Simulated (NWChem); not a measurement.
```json
[
 {"": "A", "SMILES": "[C@@H]1([C@H](F)C1)F", "formula": "C3H4F2", "geometry optimised at": "PBE-D3(BJ)/def2-SVP"},
 {"": "B", "SMILES": "O[Si]1(O)N=CO1", "formula": "CH3NO3Si", "geometry optimised at": "PBE-D3(BJ)/def2-SVP"},
 {"": "C", "SMILES": "F[C@H]1C[C@@H]1[SiH3]", "formula": "C3H7FSi", "geometry optimised at": "B3LYP/6-31G* (spherical d)"},
 {"": "D", "SMILES": "N#CC[SiH2]Cl", "formula": "C2H4ClNSi", "geometry optimised at": "PBE0/def2-SVP"}
]
```

Task: Rank by solvation free energy in water, lowest first, as NWChem gives it at PBE/def2-SVP with SMD on gas-phase geometries. Flexible species stand in one conformer each, which need not be the lowest.

Result: B (-12.7 kcal/mol), D (-3.1 kcal/mol), A (-0.7 kcal/mol), C (0.9 kcal/mol)
